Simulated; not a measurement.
Born–Oppenheimer molecular dynamics of AlF2H7N2O (13 atoms, charge 0, multiplicity 1). It starts from a rough guess of a transition structure, not a stationary point.

The calculation used UKS PBE-D4/STO-3G.

```
ensemble                      : NVE (velocity Verlet)
time step                     : 0.5 fs
steps asked                   : 150
starting velocities drawn for : 300 K
seed                          : 333979
```

Frames 5 fs apart, positions in Å, forces in eV/Å.

Velocities at 15.0 fs (Å/ps):

```
Al 13.85 7.18 5.87
N -12.98 7.68 2.85
F -0.24 0.39 5.43
F 3.97 2.38 -5.91
H -19.70 9.78 -12.92
O -2.85 -18.48 -5.31
H -5.85 9.92 13.90
N -7.79 -1.23 -7.45
H -11.46 18.84 1.26
H -25.39 11.77 21.94
H -3.45 -55.53 17.00
H -25.06 -9.75 -31.34
H -16.20 -25.71 -9.57
```

```xyz
13
Properties=species:S:1:pos:R:3:forces:R:3 time_fs=15.0 energy_less_start_eV=-1.079 T=1058
Al -1.462 -0.367 -0.576 -1.20 -0.08 0.58
N 0.265 -1.315 -0.313 0.12 -2.31 -0.15
F -1.964 -0.088 -2.180 0.86 -0.10 1.33
F -2.688 -1.121 0.337 1.35 0.65 -0.73
H 0.160 1.017 0.562 0.96 1.11 -0.46
O -0.993 1.326 0.273 -0.51 -0.60 -3.65
H 1.060 -0.496 0.242 -0.21 0.22 0.22
N 1.354 0.649 0.739 0.93 0.98 1.44
H 0.754 -1.713 -1.228 -0.99 0.44 1.60
H 0.184 -2.213 0.376 0.11 1.93 -1.84
H -0.839 1.821 -0.716 -0.18 -0.88 2.71
H 2.171 1.220 0.253 -1.61 -0.80 1.01
H 1.471 0.798 1.835 0.38 -0.55 -2.06
13
Properties=species:S:1:pos:R:3:forces:R:3 time_fs=20.0 energy_less_start_eV=-1.113 T=1080
Al -1.402 -0.334 -0.546 -3.27 -2.16 -0.70
N 0.199 -1.286 -0.296 -0.21 3.35 -0.26
F -1.959 -0.086 -2.144 1.07 0.06 1.34
F -2.660 -1.105 0.303 1.27 0.60 -0.48
H 0.184 1.128 0.498 0.06 -0.60 0.75
O -1.013 1.224 0.240 0.23 0.29 0.82
H 0.994 -0.425 0.299 -0.49 -0.42 -0.86
N 1.312 0.647 0.707 -2.15 -0.11 -0.74
H 0.639 -1.632 -1.134 0.92 -1.15 -1.75
H 0.069 -2.040 0.327 -0.41 -3.11 1.90
H -0.844 1.646 -0.646 -0.12 1.80 -1.59
H 2.000 1.151 0.174 2.05 1.06 -0.63
H 1.470 0.653 1.698 1.05 0.39 2.20
13
Properties=species:S:1:pos:R:3:forces:R:3 time_fs=25.0 energy_less_start_eV=-0.656 T=760
Al -1.371 -0.320 -0.522 -5.25 -2.94 -2.90
N 0.136 -1.244 -0.280 1.31 -5.89 -0.64
F -1.941 -0.084 -2.091 0.95 0.14 0.56
F -2.616 -1.082 0.264 0.30 -0.12 0.36
H 0.221 1.159 0.567 -0.98 -0.17 0.17
O -1.029 1.137 0.206 1.31 6.00 -0.91
H 0.854 -0.439 0.207 0.99 0.09 0.42
N 1.258 0.652 0.675 3.85 1.35 1.67
H 0.593 -1.699 -1.174 -0.69 0.72 1.40
H -0.068 -2.148 0.373 0.71 2.20 -1.46
H -0.898 1.730 -0.709 -0.63 -0.93 2.23
H 2.050 1.168 0.113 -1.16 -0.78 0.97
H 1.635 0.581 1.714 -0.70 0.34 -1.87
13
Properties=species:S:1:pos:R:3:forces:R:3 time_fs=30.0 energy_less_start_eV=-0.607 T=722
Al -1.383 -0.331 -0.523 -2.60 -1.79 -2.65
N 0.093 -1.269 -0.274 2.02 0.90 -1.01
F -1.911 -0.079 -2.034 0.21 0.46 -1.53
F -2.570 -1.060 0.230 -1.92 -1.40 1.81
H 0.091 1.122 0.660 0.51 0.08 -0.97
O -1.027 1.119 0.175 0.39 4.23 2.34
H 0.887 -0.439 0.183 0.13 0.47 0.55
N 1.247 0.675 0.665 -0.11 -0.57 0.32
H 0.486 -1.703 -1.097 0.88 -0.76 -1.94
H -0.108 -2.045 0.297 -0.48 -2.81 2.57
H -1.076 1.840 -0.530 0.08 0.46 -0.05
H 2.001 1.122 0.140 0.66 1.12 -1.52
H 1.733 0.561 1.553 0.24 -0.38 2.07
13
Properties=species:S:1:pos:R:3:forces:R:3 time_fs=35.0 energy_less_start_eV=-0.676 T=771
Al -1.417 -0.357 -0.545 1.77 0.39 0.07
N 0.083 -1.318 -0.278 2.08 -2.84 0.70
F -1.880 -0.069 -1.996 -0.81 1.02 -4.49
F -2.548 -1.057 0.219 -3.93 -2.38 3.11
H 0.053 1.116 0.576 0.62 0.54 -0.13
O -1.022 1.165 0.178 -0.66 2.31 0.79
H 0.975 -0.364 0.263 -0.71 -0.82 -0.81
N 1.254 0.696 0.666 2.59 0.52 0.94
H 0.466 -1.779 -1.200 -0.53 0.22 1.62
H -0.142 -2.160 0.448 0.78 1.70 -2.08
H -1.206 2.009 -0.383 0.35 -0.65 0.35
H 1.954 1.204 -0.007 -0.85 -0.79 1.16
H 1.785 0.519 1.608 -0.70 0.78 -1.24
13
Properties=species:S:1:pos:R:3:forces:R:3 time_fs=40.0 energy_less_start_eV=-0.914 T=939
Al -1.438 -0.380 -0.567 2.38 1.28 2.37
N 0.106 -1.392 -0.275 0.75 3.49 -0.62
F -1.857 -0.046 -2.013 -0.91 0.99 -4.76
F -2.572 -1.082 0.244 -2.75 -1.63 2.22
H 0.135 1.206 0.466 -0.24 -0.12 0.93
O -1.022 1.237 0.196 -0.51 1.57 -0.29
H 0.921 -0.412 0.209 0.04 0.17 0.19
N 1.288 0.717 0.676 -2.11 -1.60 -1.67
H 0.405 -1.873 -1.123 0.83 -0.69 -1.37
H -0.062 -2.129 0.375 -0.42 -2.15 2.12
H -1.322 2.180 -0.209 0.60 -2.17 0.40
H 1.841 1.213 -0.032 1.65 0.40 -0.32
H 1.771 0.613 1.578 0.67 0.48 0.82
13
Properties=species:S:1:pos:R:3:forces:R:3 time_fs=45.0 energy_less_start_eV=-1.184 T=1127
Al -1.440 -0.393 -0.570 -0.19 1.40 1.73
N 0.142 -1.440 -0.276 0.10 -1.62 0.43
F -1.845 -0.011 -2.086 -0.04 0.18 -1.41
F -2.630 -1.126 0.297 -0.12 -0.03 0.23
H 0.173 1.281 0.534 -0.39 -0.25 -0.01
O -1.023 1.313 0.221 1.20 -3.92 1.08
H 0.882 -0.456 0.181 0.79 -0.05 0.47
N 1.302 0.720 0.662 0.87 0.37 -0.69
H 0.460 -2.022 -1.153 -0.10 1.17 1.17
H -0.003 -2.267 0.475 0.26 2.06 -1.43
H -1.375 2.163 -0.100 -0.79 1.83 -1.25
H 1.979 1.230 -0.027 -0.70 -0.80 0.76
H 1.830 0.804 1.614 -0.90 -0.34 -1.07
13
Properties=species:S:1:pos:R:3:forces:R:3 time_fs=50.0 energy_less_start_eV=-0.793 T=853
Al -1.443 -0.393 -0.558 -1.34 0.78 0.11
N 0.180 -1.489 -0.272 -0.26 4.04 0.41
F -1.834 0.026 -2.178 0.63 -0.57 1.73
F -2.691 -1.172 0.353 1.64 1.07 -1.08
H 0.147 1.304 0.589 0.52 -0.08 -1.25
O -1.016 1.351 0.255 -1.99 0.08 -0.90
H 0.984 -0.497 0.244 -0.36 0.20 -0.16
N 1.316 0.722 0.635 -0.63 -0.35 0.33
H 0.552 -2.010 -1.076 0.57 -0.54 -1.04
H 0.075 -2.175 0.472 -0.36 -1.36 1.24
H -1.491 2.263 -0.164 1.83 -2.74 0.91
H 2.070 1.137 0.039 -0.05 0.26 -1.12
H 1.758 0.943 1.564 -0.19 -0.78 0.82
13
Properties=species:S:1:pos:R:3:forces:R:3 time_fs=55.0 energy_less_start_eV=-0.558 T=690
Al -1.457 -0.387 -0.544 -1.75 0.40 -0.66
N 0.217 -1.489 -0.260 0.14 0.54 1.16
F -1.815 0.056 -2.249 0.84 -0.91 3.27
F -2.731 -1.204 0.397 2.40 1.58 -1.68
H 0.203 1.294 0.400 -0.15 -0.33 0.08
O -1.024 1.366 0.285 1.49 -5.97 1.95
H 1.021 -0.499 0.278 -0.70 0.22 -0.38
N 1.325 0.720 0.609 0.14 -0.15 -0.41
H 0.697 -2.026 -1.086 -0.83 0.59 1.19
H 0.098 -2.226 0.562 0.12 0.97 -1.75
H -1.380 2.105 -0.190 -1.35 3.43 -2.70
H 2.098 1.071 -0.056 -0.43 -0.10 0.87
H 1.644 0.909 1.621 0.07 -0.26 -0.94
13
Properties=species:S:1:pos:R:3:forces:R:3 time_fs=60.0 energy_less_start_eV=-0.471 T=627
Al -1.486 -0.377 -0.537 -1.48 -0.14 -1.12
N 0.251 -1.462 -0.232 -1.81 2.24 0.41
F -1.786 0.075 -2.280 0.74 -1.00 3.71
F -2.742 -1.218 0.419 2.43 1.61 -1.81
H 0.249 1.220 0.234 -0.29 0.04 1.54
O -1.030 1.332 0.320 -0.87 1.05 -3.65
H 0.919 -0.463 0.235 0.43 -0.33 0.10
N 1.328 0.712 0.573 -1.00 -0.77 -1.25
H 0.745 -1.976 -0.980 0.37 -0.12 -1.23
H 0.110 -2.223 0.464 -0.24 -0.32 0.83
H -1.294 2.133 -0.461 0.80 -2.82 2.29
H 2.113 1.015 -0.049 0.63 0.24 0.40
H 1.556 0.820 1.594 0.31 0.31 -0.22
13
Properties=species:S:1:pos:R:3:forces:R:3 time_fs=65.0 energy_less_start_eV=-0.883 T=918
Al -1.528 -0.367 -0.538 -0.31 -0.37 -0.61
N 0.258 -1.408 -0.203 -1.91 -1.37 -0.93
F -1.748 0.082 -2.264 0.47 -0.86 3.36
F -2.723 -1.210 0.419 1.79 1.27 -1.53
H 0.218 1.161 0.371 -0.26 0.40 0.07
O -1.042 1.292 0.320 0.08 -4.09 2.37
H 0.909 -0.478 0.214 0.78 0.00 0.34
N 1.319 0.692 0.519 1.11 0.24 0.46
H 0.792 -1.893 -1.021 -0.87 0.66 0.75
H 0.092 -2.233 0.487 0.29 1.04 -0.60
H -1.115 1.815 -0.474 -0.44 3.04 -3.74
H 2.217 1.011 0.038 -0.77 0.17 -0.09
H 1.544 0.793 1.542 0.04 -0.13 0.15
13
Properties=species:S:1:pos:R:3:forces:R:3 time_fs=70.0 energy_less_start_eV=-0.918 T=941
Al -1.572 -0.362 -0.545 1.68 -0.88 -0.08
N 0.231 -1.359 -0.188 -2.14 0.37 0.16
F -1.703 0.078 -2.207 0.13 -0.40 1.99
F -2.682 -1.188 0.401 0.39 0.44 -0.64
H 0.147 1.169 0.520 0.40 -0.49 -1.28
O -1.058 1.223 0.314 -0.33 1.55 -3.79
H 1.032 -0.498 0.244 -0.86 0.21 -0.54
N 1.322 0.675 0.473 1.58 1.39 3.16
H 0.720 -1.731 -1.029 0.00 -0.83 -0.58
H 0.107 -2.164 0.493 0.12 -0.18 -0.44
H -0.971 1.736 -0.709 -0.34 -1.11 3.20
H 2.233 1.076 0.088 -0.63 0.27 -0.50
H 1.548 0.739 1.530 -0.01 -0.33 -0.65
```

Of the whole run (75 fs, mean temperature of the second half 869 K): The conserved energy stayed within 0.8 meV per atom of its start (net change -0.49 meV per atom), so the integration is sound. The system heated up, since it started high on the potential surface and ran downhill. A run of 0.075 ps of so small a system gives no equilibrium averages. The orbitals stay closed-shell, which can raise the energy where a bond breaks towards radicals; this wasn't checked here. Limits of this set-up: minimal basis.

Time of the run: 8.9 min on 1 thread of Arm Neoverse V2, on a shared host, peak memory 0.13 GiB.
